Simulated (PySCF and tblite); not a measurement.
Computed ¹H and ¹³C shifts (ppm) of 4 molecules with 8 carbons each, averaged over conformers at 298.15 K: GIAO PBE0/pcSseg-1 on GFN2-xTB geometries, unscaled, against TMS (¹H), TMS (¹³C) at the same level; H on other atoms than carbon is left out (PySCF, tblite).

P. ¹H: 7.67 (1H), 6.99 (1H), 6.62 (1H), 4.09 (3H) ¹³C: 170.2 (1C), 166.7 (1C), 138.5 (1C), 132.5 (1C), 113.8 (1C), 113.7 (1C), 108.7 (1C), 56.5 (1C)
Q. ¹H: 7.63 (1H), 7.45 (1H), 7.28 (1H), 3.25 (2H), 3.23 (2H) ¹³C: 152.5 (1C), 149.8 (1C), 142.7 (1C), 136.2 (1C), 132.0 (1C), 129.0 (1C), 30.4 (1C), 30.1 (1C)
R. ¹H: 7.51 (1H), 6.88 (1H), 3.26 (2H), 3.16 (2H) ¹³C: 152.6 (1C), 152.5 (1C), 133.9 (1C), 133.5 (1C), 127.8 (1C), 120.4 (1C), 29.7 (1C), 28.2 (1C)
S. ¹H: 7.49 (1H), 7.36 (1H), 6.48 (1H), 5.95 (1H) ¹³C: 153.8 (1C), 142.8 (1C), 137.2 (1C), 112.2 (1C), 89.8 (1C), 79.8 (1C), 69.8 (1C), 69.7 (1C)

The molecules:
1. C8H4N2, SMILES C=C/N=C/C#CC#CC#N
2. C₈H₆F₄O, SMILES COc1cccc(F)c1C(F)(F)F
3. C8H7Br, SMILES Brc1ccc2c(c1)CC2
4. C8H7ClO, SMILES Oc1c(Cl)ccc2c1CC2

Task: Which spectrum belongs to which molecule?

Result: P is 2; Q is 3; R is 4; S is 1.

Assigned:
1. [CH2:1]=[CH:2]/[N:3]=[CH:4]/[C:5]#[C:6][C:7]#[C:8][C:9]#[N:10]: ¹³C: 153.8 (C2), 142.8 (C4), 137.2 (C1), 112.2 (C9), 89.8 (C6), 79.8 (C5), 69.8 (C7), 69.7 (C8) ppm.
2. [CH3:1][O:2][c:3]1[cH:4][cH:5][cH:6][c:7]([F:8])[c:9]1[C:10]([F:11])([F:12])[F:13]: ¹³C: 170.2 (C7), 166.7 (C3), 138.5 (C5), 132.5 (C10), 113.8 (C6), 113.7 (C9), 108.7 (C4), 56.5 (C1) ppm.
3. [Br:1][c:2]1[cH:3][cH:4][c:5]2[c:6]([cH:7]1)[CH2:8][CH2:9]2: ¹³C: 152.5 (C6), 149.8 (C5), 142.7 (C2), 136.2 (C3), 132.0 (C7), 129.0 (C4), 30.4 (C8), 30.1 (C9) ppm.
4. [OH:1][c:2]1[c:3]([Cl:4])[cH:5][cH:6][c:7]2[c:8]1[CH2:9][CH2:10]2: ¹³C: 152.6 (C2), 152.5 (C7), 133.9 (C5), 133.5 (C8), 127.8 (C3), 120.4 (C6), 29.7 (C10), 28.2 (C9) ppm.

Unscaled shifts at such levels can be off by 15 ppm or more for ¹³C and 0.8 ppm for ¹H.

For scale, the study of C=C/N=C/C#CC#CC#N took 50 s on 1 thread of Arm Neoverse V1 (shared host) (rough), launched as `OMP_NUM_THREADS=1 python ens_run.py task.json out`.
